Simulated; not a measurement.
Geometry optimisation, DFT PBE-D3(BJ), scalar-relativistic, plane waves, PAW.

Input:

```yaml
crystal:
  lattice:
    - [6.7, 0.0, 0.0]
    - [-3.35, 5.80237, 0.0]
    - [0.0, 0.0, 16.15]
  atoms:
    - { symbol: Nb, position: [0.0, 0.0, 0.15944272] }
    - { symbol: S, position: [0.33333334, 0.16666667, 0.25696594] }
    - { symbol: S, position: [0.33333334, 0.16666667, 0.0619195] }
    - { symbol: Nb, position: [1.0e-08, 0.50000002, 0.15944272] }
    - { symbol: S, position: [0.33333335, 0.66666669, 0.25696594] }
    - { symbol: S, position: [0.33333335, 0.66666669, 0.0619195] }
    - { symbol: Nb, position: [0.5, 0.0, 0.15944272] }
    - { symbol: S, position: [0.83333334, 0.16666667, 0.25696594] }
    - { symbol: S, position: [0.83333334, 0.16666667, 0.0619195] }
    - { symbol: Nb, position: [0.50000001, 0.50000002, 0.15944272] }
    - { symbol: S, position: [0.83333335, 0.66666669, 0.25696594] }
    - { symbol: S, position: [0.83333335, 0.66666669, 0.0619195] }
    - { symbol: Si, position: [0.33333334, 0.16666667, 0.39380805] }
    - { symbol: F, position: [0.0, 0.0, 0.29907121] }
    - { symbol: F, position: [0.36766392, 0.41776595, 0.42086687] }
    - { symbol: F, position: [0.08223139, -0.05009784, 0.42086687] }
basis:
  ecutwfc: 420.0
kpoints:
  mp_grid: { grid: [3, 3, 1] }
hamiltonian:
  xc: pbe
  dispersion: d3bj
  pseudopotentials: { kind: paw, paw: { folder: soft_1 } }
scf:
  occupations: { method: gaussian, width: 0.1 }
  lower_state_search: "off"
relax:
  f_tol: 0.03
  max_steps: 60
  adjacent_minimum: "off"
```

Command:

```bash
$ dft run input.yaml --threads 4 --pin off --max-ram 10240MiB --backend cpu --events-out ev --progress --plain --runs-dir out
```

Question: Where does it end, and by what steps?

Answer: It converged. The force dipped under the threshold on the way, but the program's further checks kept it going. Limits of this set-up: coarse k mesh, slab without dipole correction, odd electron count without spin, a typed lattice constant that wasn't relaxed here. After 17 steps the energy has fallen by 7.550 eV; F16 moved furthest, 2.01 Å. Parted: Nb1–F14 (2.25 → 4.22 Å). Joined: Si13–F14 (2.47 → 1.58 Å).

```csv
step,energy less start (eV),largest force component (eV/Å),accepted
0,0.0000,3.661,yes
1,-1.8107,1.644,yes
2,-2.3877,0.775,yes
3,-2.5738,0.450,yes
4,-2.6656,0.327,yes
5,-2.7229,0.286,yes
6,-2.7901,0.487,yes
7,-2.9648,1.231,yes
8,-3.8114,3.248,yes
9,-5.4198,2.371,yes
10,-6.2146,3.095,yes
11,-6.8051,1.203,yes
12,-7.2001,0.886,yes
13,-7.4127,0.513,yes
14,-7.5205,0.213,yes
15,-7.5492,0.016,yes
16,-7.5492,0.017,yes
17,-7.5503,0.015,yes
```

```xyz
16
Lattice="6.7000 0.0000 0.0000 -3.3500 5.8024 0.0000 0.0000 0.0000 16.1500" Properties=species:S:1:pos:R:3
Nb -0.298 -0.102 2.466
S 1.474 0.920 3.962
S 1.475 0.921 1.051
Nb -1.876 2.854 2.439
S -0.216 3.810 4.035
S -0.205 3.818 0.885
Nb 3.247 -0.104 2.467
S 4.822 0.939 4.034
S 4.824 0.926 0.884
Nb 1.475 2.967 2.467
S 3.167 3.813 4.035
S 3.155 3.819 0.884
Si 1.467 0.916 6.117
F 0.125 0.277 6.652
F 1.583 2.397 6.652
F 2.689 0.072 6.652
```

Whether the end is a true minimum wasn't checked by a vibrational analysis.

The run took 80 s on 4 threads of Arm Neoverse V2 (shared host), peak memory 1.3 GiB.
